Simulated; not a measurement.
Md20+, 81 electrons, occupied as [Hg] 5f1. All-electron calculation, Dirac Kohn-Sham, BLYP, spin-unpolarised, spherical densities, finite nucleus; open shells fill j = l - 1/2 first; Fermi nuclear charge, rms radius 5.89 fm (estimated from 0.836 A^(1/3) + 0.57 fm). Program: a radial shooting solver on a logarithmic mesh with Libxc functionals.

Spin-orbit splittings of the eigenvalues, e(l+1/2) - e(l-1/2), with zeta = 2 splitting/(2l+1) and mean radii in bohr:

shell  occ.  splitting (eV)  zeta (eV)  <r> j=l-1/2  <r> j=l+1/2
2p        6            6159       4106      0.03877      0.05031
3p        6            1454      969.3       0.1188       0.1394
3d       10           277.1      110.8       0.1195       0.1254
4p        6           398.4      265.6       0.2707       0.3095
4d       10           70.52      28.21       0.3026       0.3136
4f       14           19.85      5.670       0.2950       0.3002
5p        6           110.9      73.93       0.5598       0.6305
5d       10           17.96      7.184       0.6677       0.6877
5f        1           4.097      1.171       0.7674       0.7767
6p        0           37.02      24.68        1.047        1.153

Cost: the run behind this needed 0.18 s (wall time) on one thread (processor not recorded).
